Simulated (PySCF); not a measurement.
Ligand exchange on a metal centre used in film growth or etching (W OH-CH3). Gas-phase values, no solvent. One relaxed conformer stands for each flexible species; it need not be the lowest.

The HOMO from two functionals at the same geometries (BP86-D3(BJ)/def2-SVP), both in PySCF: PBE-D3(BJ)/def2-TZVP and B3LYP-D3(BJ)/def2-TZVP. B3LYP has the VWN-RPA correlation part, as in Gaussian. 

```json
[
 {"species": "1 of 6 OH replaced by CH3 ([W(OH)5(CH3)])", "PBE-D3(BJ)/def2-TZVP (eV)": "-6.55"},
 {"species": "3 of 6 OH replaced by CH3 ([W(OH)3(CH3)3])", "PBE-D3(BJ)/def2-TZVP (eV)": "-6.25"},
 {"species": "5 of 6 OH replaced by CH3 ([W(OH)(CH3)5])", "PBE-D3(BJ)/def2-TZVP (eV)": "-5.99"},
 {"species": "6 of 6 OH replaced by CH3 ([W(CH3)6])", "PBE-D3(BJ)/def2-TZVP (eV)": "-5.86"}
]
```

What does B3LYP-D3(BJ)/def2-TZVP give for each?


- 1 of 6 OH replaced by CH3 ([W(OH)5(CH3)]): -7.80
- 3 of 6 OH replaced by CH3 ([W(OH)3(CH3)3]): -7.37
- 5 of 6 OH replaced by CH3 ([W(OH)(CH3)5]): -7.01
- 6 of 6 OH replaced by CH3 ([W(CH3)6]): -6.84
Over these rows, drawn at random from the members with no instability flagged (it was tested for open shells, ions and some series alone), PBE minus B3LYP-D3(BJ): mean +1.09 eV, from +0.98 eV to +1.25 eV.
